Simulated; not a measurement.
Results of a calculation; reference values are marked as such.
Question: U6+, 86 electrons, occupied as [Rn]. Level of theory: Dirac Kohn-Sham, BLYP, spin-unpolarised, spherical densities, finite nucleus; Fermi nuclear charge, rms radius 5.8571 fm (a radial shooting solver on a logarithmic mesh with Libxc functionals). Some entries of the table are withheld. Estimate them.

| orbital | occ. | eigenvalue (eV) | <r> (bohr) | <r^2> (bohr^2) |
|---|---|---|---|---|
| 1s1/2 | 2 | -115729.5 | 0.01366 | 0.0002621 |
| 2s1/2 | 2 | -21677.65 | 0.05655 | 0.003861 |
| 2p1/2 | 2 | -20929.18 | 0.04576 | 0.002657 |
| 2p3/2 | 4 | -17101.80 | 0.05599 | 0.003821 |
| 3s1/2 | 2 | -5529.426 | 0.1472 | 0.02497 |
| 3p1/2 | 2 | -5183.886 | 0.1382 | 0.02241 |
| 3p3/2 | 4 | -4302.127 | 0.1566 | 0.02853 |
| 3d3/2 | 4 | -3746.050 | 0.1351 | 0.02141 |
| 3d5/2 | 6 | -3567.094 | 0.1405 | 0.02304 |
| 4s1/2 | 2 | -1464.908 | 0.3201 | 0.1158 |
| 4p1/2 | 2 | -1308.257 | 0.3183 | 0.1154 |
| 4p3/2 | 4 | -1078.247 | 0.3548 | 0.1430 |
| 4d3/2 | 4 | -826.3850 | (1) | 0.1425 |
| 4d5/2 | 6 | -784.0617 | (2) | 0.1512 |
| 4f5/2 | 6 | -453.2133 | 0.3518 | 0.1450 |
| 4f7/2 | 8 | -442.1788 | 0.3572 | 0.1494 |
| 5s1/2 | 2 | -383.3133 | 0.6662 | 0.4961 |
| 5p1/2 | 2 | -322.1566 | 0.6922 | 0.5378 |
| 5p3/2 | 4 | -267.1561 | 0.7692 | 0.6635 |
| 5d3/2 | 4 | (3) | 0.8557 | 0.8295 |
| 5d5/2 | 6 | (4) | 0.8818 | 0.8805 |
| 6s1/2 | 2 | -113.7984 | 1.397 | 2.167 |
| 6p1/2 | 2 | -94.2214 | 1.516 | 2.561 |
| 6p3/2 | 4 | -82.6912 | 1.680 | 3.140 |

Answer: 
(1) 4d3/2 <r> (bohr): 0.3516
(2) 4d5/2 <r> (bohr): 0.3625
(3) 5d3/2 eigenvalue (eV): -176.5843
(4) 5d5/2 eigenvalue (eV): -168.2437

Timing: the calculation behind this took 0.15 s on one thread (processor not recorded).
